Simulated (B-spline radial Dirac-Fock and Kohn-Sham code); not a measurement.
**Electron momentum distribution of Pu²⁶⁺: Compton profiles**

System: Pu²⁶⁺, configuration [Xe] 4f14.

Calculated with a B-spline atomic structure program, using the impulse approximation on Dirac-Fock orbitals of the configuration average with a finite nucleus. pz is in atomic units of momentum; subshell profiles are per electron, for a selection of subshells; open shells are spread over both j values by their weights.

| pz | J total | J 2s1/2 | J 2p1/2 | J 3s1/2 | J 5p3/2 |
| --- | --- | --- | --- | --- | --- |
| 1.7 | 3.474 | 0.0256 | 0.0124 | 0.0540 | 0.125 |
| 2.2 | 3.255 | 0.0255 | 0.0124 | 0.0524 | 0.105 |
| 2.9 | 2.927 | 0.0252 | 0.0124 | 0.0495 | 0.0693 |
| 3.9 | 2.535 | 0.0247 | 0.0124 | 0.0446 | 0.0300 |
| 5.2 | 2.189 | 0.0239 | 0.0123 | 0.0372 | 0.0150 |
| 6.8 | 1.803 | 0.0227 | 0.0123 | 0.0279 | 0.0138 |
| 9.1 | 1.260 | 0.0205 | 0.0122 | 0.0166 | 0.00588 |
| 12 | 0.8122 | 0.0174 | 0.0121 | 0.00808 | 0.00173 |
| 16 | 0.4919 | 0.0129 | 0.0115 | 0.00454 | 0.00147 |
| 21 | 0.2863 | 0.00811 | 0.0105 | 0.00430 | 0.000590 |

Q: What is the peak value J(0), and which subshell contributes most to it?

A: J(0) = 3.818. The 5p3/2 subshell gives the largest part, 15 %.

Mean momentum ⟨p⟩ by subshell (a.u.): 1s1/2 116, 2s1/2 41.2, 2p1/2 53.4, 2p3/2 42.4, 3s1/2 20.4, 3p1/2 24.2, 3p3/2 21.0, 3d3/2 25.2, 3d5/2 24.2, 4s1/2 11.0, 4p1/2 12.4, 4p3/2 11.0, 4d3/2 12.4, 4d5/2 12.0, 4f5/2 13.3, 4f7/2 13.1, 5s1/2 6.08, 5p1/2 6.61, 5p3/2 6.09.
